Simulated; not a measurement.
[closo-1-(CF3)B5H4]2- (CH4B5F3²⁻), 13 atoms. Hardware: 4 threads of Intel Xeon on a shared host.

Correlated methods freeze 9 core orbitals. A multiply charged anion in the gas phase is held together partly by the finite basis.

(1) How many basis functions does each of these runs have, and roughly what does it cost? r2SCAN-D4/def2-TZVPD, charge -2 singlet, energy, from earlier orbitals; PBE0-D4/def2-SVPD, charge -2 singlet, relaxation, 5 steps; r2SCAN0-D4/def2-TZVPD, charge -2 singlet, energy, from earlier orbitals; PBE0-D4/def2-TZVPD, charge -2 triplet at the geometry of the charge -2 singlet, energy; PBE-D4/def2-TZVPD, charge -2 singlet, energy and forces, from earlier orbitals; PBE-D4/def2-SVPD, charge -2 singlet, energy, from earlier orbitals; revPBE-D4/def2-TZVPD, charge -2 singlet, energy, from earlier orbitals; MP2/def2-SVPD, charge -2 singlet, energy, from earlier orbitals; r2SCAN-D4/def2-TZVPD, charge -2 triplet at the geometry of the charge -2 singlet, energy, from earlier orbitals; PBE-D4/def2-TZVPD, charge -2 triplet at the geometry of the charge -2 singlet, energy, from earlier orbitals; PBE0-D4/def2-TZVPD, charge -2 singlet, energy, from earlier orbitals; B2PLYP/def2-TZVPD, charge -2 singlet, energy, from earlier orbitals.

Results:

(1) Other jobs shared the machine, so times can vary by a factor of up to 3. A dash marks memory too small to be measured apart from the calling script's.

| run | functions | fitting or Cholesky vectors | wall time | peak host memory (GiB) |
| --- | --- | --- | --- | --- |
| PBE-D4/def2-SVPD, charge -2 singlet, energy, from earlier orbitals | 221 | 1775 | 3.6 s | – |
| MP2/def2-SVPD, charge -2 singlet, energy, from earlier orbitals | 221 | 2176 | 6 s | 0.77 |
| PBE-D4/def2-TZVPD, charge -2 singlet, energy and forces, from earlier orbitals | 378 | 1794 | 6.5 s | 0.73 |
| revPBE-D4/def2-TZVPD, charge -2 singlet, energy, from earlier orbitals | 378 | 1794 | 7 s | 0.73 |
| r2SCAN-D4/def2-TZVPD, charge -2 singlet, energy, from earlier orbitals | 378 | 1794 | 8.5 s | 0.77 |
| PBE0-D4/def2-TZVPD, charge -2 singlet, energy, from earlier orbitals | 378 | 1794 | 9 s | 1.3 |
| r2SCAN0-D4/def2-TZVPD, charge -2 singlet, energy, from earlier orbitals | 378 | 1794 | 19 s | 1.3 |
| B2PLYP/def2-TZVPD, charge -2 singlet, energy, from earlier orbitals | 378 | 2464 | 22 s | 2.1 |
| PBE0-D4/def2-SVPD, charge -2 singlet, relaxation, 5 steps | 221 | 1775 | 24 s | 0.76 |
| PBE-D4/def2-TZVPD, charge -2 triplet at the geometry of the charge -2 singlet, energy, from earlier orbitals | 378 | 2538 | 80 s | 2.3 |
| r2SCAN-D4/def2-TZVPD, charge -2 triplet at the geometry of the charge -2 singlet, energy, from earlier orbitals | 378 | 2558 | 2.5 min | 2.4 |
| PBE0-D4/def2-TZVPD, charge -2 triplet at the geometry of the charge -2 singlet, energy | 378 | 2557 | 5.7 min | 2.7 |
